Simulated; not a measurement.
Trial structure: WCl6, multiplicity 1.

```xyz
7

W      0.0140     0.0087    -0.0111
Cl     2.0259     0.8854    -0.6349
Cl     0.6707     0.0810     2.1764
Cl    -0.6596    -0.0994    -2.2210
Cl    -2.0576    -0.8276     0.6715
Cl    -0.8176     2.0984     0.2009
Cl     0.8241    -2.1465    -0.1819
```
Charge 0, spin multiplicity 1.

Level of theory: PBE0/def2-SVP with def2 ECPs, unrestricted.

After 4 energy evaluations the energy has fallen by 0.79 kcal/mol and the intended bonds are there, in a shape that is octahedral. The end point (Oh): minimum.

Final distances W1–Cl2 2.299 Å, W1–Cl3 2.299 Å, W1–Cl4 2.299 Å, W1–Cl5 2.299 Å, W1–Cl6 2.299 Å, W1–Cl7 2.299 Å; angles at W1 90, 90, 90, 90, 90, 90, 90, 90, 90, 90, 90, 90, 180, 180, 180°.

No other multiplicity that converged ends lower. At the end point <S²> = 0.00. Spin–orbit coupling is left out, which matters for heavy atoms. Bonds are judged by distance (1.2 times the sum of covalent radii, 1.32 for bridging hydrogen, 1.5 where pieces are held stiffly; atoms across a flat four-ring of two O, N, S or halogen bridges, and doubly bridged s-block atoms, are not joined).
